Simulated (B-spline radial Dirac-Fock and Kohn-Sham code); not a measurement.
**Se²⁻: photoemission with 4590 eV photons**

System: the Se²⁻ ion in the configuration [Ar] 3d10 4s2 4p6, inside a Watson sphere of charge +2 and radius 2.376 Å (a model of the Madelung potential; inside it an electron's potential energy is lowered by 12.1 eV).

Model: a relativistic central-field model (Hartree-Slater potential of the initial state, Latter tail, multipole expansion of the photon field, Dirac-Fock thresholds). Program: a radial atomic solver. The asymmetry parameter β is from the dipole term alone. Kinetic energies are from the vacuum level.

| subshell | electrons | binding (eV) | kinetic (eV) | σ (kb) | β |
| --- | --- | --- | --- | --- | --- |
| 2s | 2 | 1661.2 | 2928.8 | 13.3 | 2.00 |
| 2p1/2 | 2 | 1477.8 | 3112.2 | 9.74 | 1.34 |
| 2p3/2 | 4 | 1436.8 | 3153.2 | 18.0 | 1.36 |
| 3s | 2 | 235.6 | 4354.4 | 2.15 | 2.00 |
| 3p1/2 | 2 | 172.1 | 4417.9 | 1.23 | 1.28 |
| 3p3/2 | 4 | 166.2 | 4423.8 | 2.27 | 1.30 |
| 3d3/2 | 4 | 56.51 | 4533.5 | 0.212 | 0.69 |
| 3d5/2 | 6 | 55.66 | 4534.3 | 0.304 | 0.67 |
| 4s | 2 | 18.57 | 4571.4 | 0.208 | 2.00 |
| 4p1/2 | 2 | 6.25 | 4583.7 | 0.0567 | 1.27 |
| 4p3/2 | 4 | 5.96 | 4584.0 | 0.0992 | 1.29 |

Branching ratios of the spin-orbit partners (statistical value in brackets): 2p 1.85 (2.00), 3p 1.85 (2.00), 3d 1.43 (1.50), 4p 1.75 (2.00).

Values without a named source are computed, but for edge energies of neutral atoms, which are taken from tables.
